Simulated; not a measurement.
**Molecular dynamics of BClFH₄N**

The input (input.yaml):

```yaml
crystal:
  periodic: [false, false, false]
  atoms:
    - { symbol: B, position_ang: [0.052229, -0.451842, -0.17333] }
    - { symbol: Cl, position_ang: [-0.279411, 0.315784, 2.513896] }
    - { symbol: H, position_ang: [1.03188, 0.15716, -0.439767] }
    - { symbol: F, position_ang: [-1.103033, -0.221462, -0.724692] }
    - { symbol: "N", position_ang: [0.134198, -1.699468, 0.660983] }
    - { symbol: H, position_ang: [-0.616219, -2.357482, 0.519201] }
    - { symbol: H, position_ang: [1.02882, -2.160618, 0.676632] }
    - { symbol: H, position_ang: [-0.029166, -1.110874, 1.656576] }
basis:
  gaussian: { orbitals: def2-SVP }
hamiltonian:
  xc: hf
md:
  timestep: 0.5
  n_steps: 200
  ensemble: nve
  temperature: 100.0
  initial_velocities: maxwell_boltzmann
  seed: 11698
```

Launched with:

```bash
$ dft run input.yaml --threads 1 --pin off --max-ram 2048MiB --backend cpu --events-out ev --progress --plain --runs-dir out
```

It starts at the highest image of a converged band, a first-order saddle point between two minima.

Output, in part (one step line in 7, the closing report, with atoms numbered from 0):

```
md step     0: t =     0.00 fs  T =   100.0 K  F+E_penalty+E_count = -17420.45717581 eV  E_kin = 0.077556 eV  conserved = -17420.37961981 eV  (34 SCF iters)
md step     7: t =     3.50 fs  T =    58.9 K  F+E_penalty+E_count = -17420.42505623 eV  E_kin = 0.045668 eV  conserved = -17420.37938837 eV  (37 SCF iters)
md step    14: t =     7.00 fs  T =    25.4 K  F+E_penalty+E_count = -17420.39895398 eV  E_kin = 0.019666 eV  conserved = -17420.37928766 eV  (28 SCF iters)
md step    21: t =    10.50 fs  T =    46.3 K  F+E_penalty+E_count = -17420.41525525 eV  E_kin = 0.035943 eV  conserved = -17420.37931248 eV  (38 SCF iters)
md step    28: t =    14.00 fs  T =    82.1 K  F+E_penalty+E_count = -17420.44311945 eV  E_kin = 0.063707 eV  conserved = -17420.37941233 eV  (37 SCF iters)
md step    35: t =    17.50 fs  T =    95.4 K  F+E_penalty+E_count = -17420.45356558 eV  E_kin = 0.073953 eV  conserved = -17420.37961234 eV  (37 SCF iters)
md step    42: t =    21.00 fs  T =    54.0 K  F+E_penalty+E_count = -17420.42120971 eV  E_kin = 0.041875 eV  conserved = -17420.37933456 eV  (38 SCF iters)
md step    49: t =    24.50 fs  T =    72.5 K  F+E_penalty+E_count = -17420.43556374 eV  E_kin = 0.056218 eV  conserved = -17420.37934600 eV  (38 SCF iters)
md step    56: t =    28.00 fs  T =   121.6 K  F+E_penalty+E_count = -17420.47359625 eV  E_kin = 0.094270 eV  conserved = -17420.37932623 eV  (38 SCF iters)
md step    63: t =    31.50 fs  T =   167.2 K  F+E_penalty+E_count = -17420.50908729 eV  E_kin = 0.129640 eV  conserved = -17420.37944736 eV  (38 SCF iters)
md step    70: t =    35.00 fs  T =   189.3 K  F+E_penalty+E_count = -17420.52626966 eV  E_kin = 0.146777 eV  conserved = -17420.37949301 eV  (37 SCF iters)
md step    77: t =    38.50 fs  T =   222.8 K  F+E_penalty+E_count = -17420.55209374 eV  E_kin = 0.172770 eV  conserved = -17420.37932388 eV  (37 SCF iters)
md step    84: t =    42.00 fs  T =   316.5 K  F+E_penalty+E_count = -17420.62488808 eV  E_kin = 0.245435 eV  conserved = -17420.37945284 eV  (36 SCF iters)
md step    91: t =    45.50 fs  T =   424.8 K  F+E_penalty+E_count = -17420.70885492 eV  E_kin = 0.329462 eV  conserved = -17420.37939307 eV  (37 SCF iters)
md step    98: t =    49.00 fs  T =   543.4 K  F+E_penalty+E_count = -17420.80063693 eV  E_kin = 0.421404 eV  conserved = -17420.37923314 eV  (37 SCF iters)
md step   105: t =    52.50 fs  T =   714.0 K  F+E_penalty+E_count = -17420.93325391 eV  E_kin = 0.553764 eV  conserved = -17420.37948959 eV  (37 SCF iters)
md step   112: t =    56.00 fs  T =   920.6 K  F+E_penalty+E_count = -17421.09349815 eV  E_kin = 0.713975 eV  conserved = -17420.37952353 eV  (37 SCF iters)
md step   119: t =    59.50 fs  T =  1173.4 K  F+E_penalty+E_count = -17421.28965565 eV  E_kin = 0.910076 eV  conserved = -17420.37957936 eV  (37 SCF iters)
md step   126: t =    63.00 fs  T =  1367.4 K  F+E_penalty+E_count = -17421.44008088 eV  E_kin = 1.060495 eV  conserved = -17420.37958558 eV  (37 SCF iters)
md step   133: t =    66.50 fs  T =  1364.7 K  F+E_penalty+E_count = -17421.43809322 eV  E_kin = 1.058425 eV  conserved = -17420.37966867 eV  (37 SCF iters)
md step   140: t =    70.00 fs  T =  1166.5 K  F+E_penalty+E_count = -17421.28429554 eV  E_kin = 0.904671 eV  conserved = -17420.37962419 eV  (35 SCF iters)
md step   147: t =    73.50 fs  T =  1082.0 K  F+E_penalty+E_count = -17421.21866933 eV  E_kin = 0.839126 eV  conserved = -17420.37954381 eV  (36 SCF iters)
md step   154: t =    77.00 fs  T =  1224.6 K  F+E_penalty+E_count = -17421.32960217 eV  E_kin = 0.949767 eV  conserved = -17420.37983512 eV  (36 SCF iters)
md step   161: t =    80.50 fs  T =  1279.0 K  F+E_penalty+E_count = -17421.37145955 eV  E_kin = 0.991910 eV  conserved = -17420.37954913 eV  (36 SCF iters)
md step   168: t =    84.00 fs  T =  1209.8 K  F+E_penalty+E_count = -17421.31806683 eV  E_kin = 0.938278 eV  conserved = -17420.37978914 eV  (59 SCF iters)
md step   175: t =    87.50 fs  T =   953.1 K  F+E_penalty+E_count = -17421.11914879 eV  E_kin = 0.739214 eV  conserved = -17420.37993443 eV  (36 SCF iters)
md step   182: t =    91.00 fs  T =   583.7 K  F+E_penalty+E_count = -17420.83243820 eV  E_kin = 0.452698 eV  conserved = -17420.37973976 eV  (35 SCF iters)
md step   189: t =    94.50 fs  T =   340.4 K  F+E_penalty+E_count = -17420.64330194 eV  E_kin = 0.263994 eV  conserved = -17420.37930777 eV  (36 SCF iters)
md step   196: t =    98.00 fs  T =   387.8 K  F+E_penalty+E_count = -17420.68017971 eV  E_kin = 0.300729 eV  conserved = -17420.37945117 eV  (37 SCF iters)
md step   200: t =   100.00 fs  T =   488.4 K  F+E_penalty+E_count = -17420.75867504 eV  E_kin = 0.378780 eV  conserved = -17420.37989463 eV  (59 SCF iters)
Total energy: -17420.75867504 eV, -640.2010730932 hartree
Atom 0 at     0.147383    -0.351164     0.383333 Å, force     0.092158     0.816972     0.731522 eV/Å
Atom 1 at    -0.412710     0.386590     2.123874 Å, force     1.855995    -0.910338     0.629829 eV/Å
Atom 2 at     1.190285    -0.045931    -0.168303 Å, force    -0.348390     0.229854     0.587538 eV/Å
Atom 3 at    -1.019950    -0.029111    -0.147325 Å, force    -0.857602    -0.838405    -3.018717 eV/Å
Atom 4 at     0.256535    -2.088341     0.483901 Å, force    -1.369506     0.909895     1.658512 eV/Å
Atom 5 at    -0.650846    -2.479682     0.240839 Å, force     0.529304    -0.036943    -0.326238 eV/Å
Atom 6 at     1.030405    -2.655462     0.168270 Å, force    -0.147793     0.401018    -0.292221 eV/Å
Atom 7 at     0.247053    -2.082209     1.497304 Å, force     0.245834    -0.572054     0.029775 eV/Å
Dipole moment:     0.403291    -1.414560    -0.312215 e Å
```

The run went to its last step. The conserved energy stayed within 0.059 meV per atom of its start (net change -0.034 meV per atom), so the integration is sound. The kinetic energy rose, since the run started high on the potential surface and went downhill. A run of 0.1 ps of so small a system gives no equilibrium averages. The orbitals stay closed-shell, which can raise the energy where a bond breaks towards radicals; this wasn't checked here.

Between its relaxed ends the band would form Cl2–H8 and break B1–Cl2, N5–H8. These pairs go: Cl2–H8 1.68 → 2.63 Å, B1–Cl2 2.81 → 1.97 Å, N5–H8 1.17 → 1.01 Å. In the last frame they stand as before the step (other bonds may differ from the relaxed reactants and products). It ends as one piece, BClFH4N. Pairs count as bonded within 1.25 times the sum of covalent radii (0.12 Å more for H–H).

Last frame:

```xyz
8
Properties=species:S:1:pos:R:3
B 0.147 -0.351 0.383
Cl -0.413 0.387 2.124
H 1.190 -0.046 -0.168
F -1.020 -0.029 -0.147
N 0.257 -2.088 0.484
H -0.651 -2.480 0.241
H 1.030 -2.655 0.168
H 0.247 -2.082 1.497
```

Run time: 4 min on 1 thread of Arm Neoverse V1, on a shared host, peak memory 0.13 GiB.
